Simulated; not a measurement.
The gradient vanishes at this geometry of HgCl2 (point group D∞h).

```xyz
3

Hg    -0.0006     0.0002    -0.0006
Cl     1.6028     0.4355    -1.5287
Cl    -1.6021    -0.4357     1.5294
```
Charge 0, spin multiplicity 1.

**Question.** A frequency calculation with PBE0/def2-TZVP with def2 ECPs, unrestricted as run follows. What does it show?

**Answer.** Minimum. Modes (cm⁻¹): 101, 101, 354, 408. No other multiplicity that converged ends lower. At this point <S²> = 0.00. Spin–orbit coupling is left out, which matters for heavy atoms.
